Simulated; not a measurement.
Reaction (cleavage of the Ga–Si bond): `C[SiH2][GaH2]` + `NBO` → `OB[NH][GaH2]` + `C[SiH3]`

Computed with an electronic-structure code on PBE0-D4/def2-TZVP structures; ΔE is electronic, products minus reactants. CCSD(T)/CBS adds triple-zeta CCSD(T) − MP2 to the extrapolated MP2 energy (def2 sets, frozen cores). This one scheme is used for every species. DFT in def2-TZVPP. For Ga outer-core shells are correlated without core-valence functions, which leaves a few kJ/mol of doubt a bond. Scalar relativity is left out up to krypton. One conformer a species, not always the lowest. Close contacts that the SMILES don't draw, and that count in the energies: Ga···O 2.21 Å in `OB[NH][GaH2]`.

`C[SiH2][GaH2]`:

```xyz
10

C     0.185    1.565   -0.382
Si    0.749   -0.180    0.034
Ga   -1.047   -1.742    0.435
H     1.040    2.222   -0.551
H    -0.411    1.983    0.432
H    -0.432    1.568   -1.283
H     1.626   -0.147    1.244
H     1.596   -0.709   -1.077
H    -2.563   -1.316    0.350
H    -0.743   -3.245    0.798
```

`NBO`:

```xyz
7

N     0.071   -0.389   -0.993
B    -0.112    0.313    0.202
O     0.246   -0.289    1.381
H     0.455   -1.318   -1.023
H    -0.169   -0.007   -1.888
H    -0.575    1.422    0.180
H     0.083    0.268    2.141
```

`OB[NH][GaH2]`:

```xyz
9

O    -0.365    0.434   -1.091
B    -1.160    0.048    0.022
N    -0.308   -0.372    1.017
Ga    1.382   -0.124    0.148
H    -0.776    0.758   -1.891
H    -2.353    0.122   -0.022
H    -0.587   -0.704    1.921
H     2.020   -1.375   -0.545
H     2.145    1.213    0.441
```

`C[SiH3]`:

```xyz
8

C     0.732   -0.423    0.510
Si   -0.655    0.379   -0.456
H     1.603    0.234    0.556
H     1.039   -1.361    0.042
H     0.416   -0.642    1.532
H    -1.070    1.657    0.182
H    -1.841   -0.518   -0.516
H    -0.224    0.673   -1.850
```

CCSD(T)/CBS gives -31.3 kJ/mol.

Q: Another level gave -9.4 kJ/mol. Which?
A. revPBE-D4/def2-TZVPP
B. BLYP-D4/def2-TZVPP
C. LC-ωPBE/def2-TZVPP
D. SCS-MP2/def2-TZVPP

A: A. revPBE-D4 -9.4, BLYP-D4 -15.7, LC-ωPBE -23.8, SCS-MP2/def2-TZVPP -42.2 kJ/mol.

Largest T1 diagnostic among the species: 0.013.

In def2-TZVPP, CCSD(T) changes the Hartree–Fock value by −3.8 kJ/mol (the triples alone add −1.6 kJ/mol) and MP2 changes it by −9.8 kJ/mol. Leaving LDA and LC-ωPBE aside and taking each functional with its dispersion term where it has one, the values, not all of them listed here, spread over 20.5 kJ/mol, from PBE-QIDH to PBE-D4. LDA lies −15.0 kJ/mol from PBE without D4. At CCSD(T), def2-SVP lies −12.0 kJ/mol from the extrapolated value and def2-TZVPP −4.8 kJ/mol.

CCSD(T)/CBS has its own doubt, a few kJ/mol and more with outer-core shells, so smaller differences from it don't rank the levels.

Wall-clock times of runs on species here (7 to 10 atoms): BLYP-D4/def2-TZVPP single point (4 runs), 0.65 to 3.2 s each; LC-wPBE/def2-TZVPP single point (4 runs), 0.75 to 4 s each; PBE-D4/def2-TZVPP single point (4 runs), 0.75 to 3.9 s each; CCSD(T)/def2-SVP single point (4 runs), 0.35 to 6.5 s each; PBE0-D4/def2-TZVP relaxation (4 runs), 2.9 s to 2.5 min each; PBE0-D4/def2-TZVP vibrational analysis (4 runs), 18 s to 3 min each. They ran on 2 to 4 threads of Arm Neoverse V1 or Arm Neoverse V2 (where recorded). Some hosts were shared with other jobs. The program was a development build.
